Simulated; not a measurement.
**Group exchange: CH4O + CHBr2I → HOI + C2H4Br2**

Species: CH4O `CO`, singlet; CHBr2I `BrC(Br)I`, singlet; HOI (hypoiodous acid) `OI`, singlet; C2H4Br2 `CC(Br)Br`, singlet. The partners trade CH3 for I: O–CH3 and C–I bonds give way to O–I and C–CH3.

Shapes, held fixed at every level: PBE0-D4/def2-TZVP. Programs: an electronic-structure code. The zero-point and thermal change to 298 K, harmonic and unscaled (PBE0-D4/def2-TZVP), is -1.4 kJ/mol.

```
                level                   kind  ΔH(298 K) (kJ/mol)  less CCSD(T)/def2-TZVPP core time (sum over the molecules)
  B3LYP-D4/def2-TZVPP          global hybrid                +2.8                     -3.8                               39 s
  BHLYP-D4/def2-TZVPP          global hybrid                +9.1                     +2.5                               29 s
   PBE0-D4/def2-TZVPP          global hybrid                +6.6                      0.0                               26 s
r2SCAN0-D4/def2-TZVPP          global hybrid                +6.3                     -0.3                               49 s
    B2PLYP/def2-TZVPP          double hybrid                +3.8                     -2.8                               48 s
      CCSD/def2-TZVPP  coupled cluster or CI                +6.9                     +0.3                                  –
   CCSD(T)/def2-TZVPP  coupled cluster or CI                +6.6                      0.0                             12 min
```

The highest level, CCSD(T)/def2-TZVPP, gives ΔH(298 K) = +6.6 kJ/mol; the levels span +2.8 to +9.1. The column of differences is taken from that level and isn't an error. No measured value is set beside it here. For atoms past krypton def2 sets carry core potentials with scalar relativity. Relativity is left out for Br. Outer-core shells of Br, I are correlated, in sets that cover them unevenly. Core time is wall time times threads, on shared x86 and Arm servers, and rough.

Cost: 28 timed runs behind this (inputs of 3 to 8 atoms) took 0.45 s to 2.3 min of wall time each (median 3.2 s), on 2 to 4 threads of Arm Neoverse V1 or Arm Neoverse V2 (where recorded). For example: PBE0-D4/def2-TZVPP single point (4 runs), 0.45 to 3.1 s each; B3LYP-D4/def2-TZVPP single point (4 runs), 0.6 to 4.6 s each; r2SCAN0-D4/def2-TZVPP single point (4 runs), 1.1 to 5.5 s each; PBE0-D4/def2-TZVP vibrational analysis (4 runs), 5 s to 1.9 min each. The times give a sense of scale, and aren't a controlled comparison. Some hosts were shared, so the times are rough. The program was a development build.
